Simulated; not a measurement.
Fm LXXIV, configuration [Ar] 3d9.

Calculated with a radial shooting solver on a logarithmic mesh with Libxc functionals: scalar-relativistic Kohn-Sham, r2SCAN, spin-polarised, spherical densities, finite nucleus; open shells are filled with parallel spins first (spin-orbit coupling, left out, can overturn this in heavy ions); meta-GGA in the generalised Kohn-Sham scheme; Fermi nuclear charge, rms radius 5.89 fm (estimated from 0.836 A^(1/3) + 0.57 fm).

Energy parts (hartree):
total: -29346.3065
kinetic: 36860.4336
electron-nucleus: -69700.5604
Hartree: 3840.3081
exchange-correlation: -346.4879

Orbitals (lengths in bohr, moments of r in powers of bohr):
| orbital | occ. | eigenvalue (hartree) | <r^4> |
|---|---|---|---|
| 1s up | 1 | -5439.015 | 1.239e-07 |
| 1s down | 1 | -5439.015 | 1.239e-07 |
| 2s up | 1 | -1205.074 | 0.00001601 |
| 2s down | 1 | -1204.793 | 0.00001600 |
| 2p up | 3 | -1006.025 | 0.00001592 |
| 2p down | 3 | -1005.776 | 0.00001591 |
| 3s up | 1 | -441.6905 | 0.0005117 |
| 3s down | 1 | -441.3536 | 0.0005123 |
| 3p up | 3 | -386.2066 | 0.0006265 |
| 3p down | 3 | -385.8840 | 0.0006275 |
| 3d up | 5 | -346.7898 | 0.0004640 |
| 3d down | 4 | -346.3717 | 0.0004652 |

The highest occupied level is 3d down at -9425.3 eV. For comparison, the ionisation energy in NIST's Atomic Spectra Database is 9370 eV (theoretical). In exact Kohn-Sham theory the highest level is minus the ionisation energy, but local and semilocal functionals leave it too shallow, through self-interaction and a potential that decays too fast; potentials with the right tail come closer. The density falls to 0.001 e/bohr^3 at r = 0.46 bohr. The spin density at the nucleus is -105.2 e/bohr^3 (1s -10.9, 2s -393.1, 3s 298.8). The electron density at the nucleus is 1.355e+07 e/bohr^3 (large components only).

Cost: the calculation behind this took 0.14 s on one thread (processor not recorded).
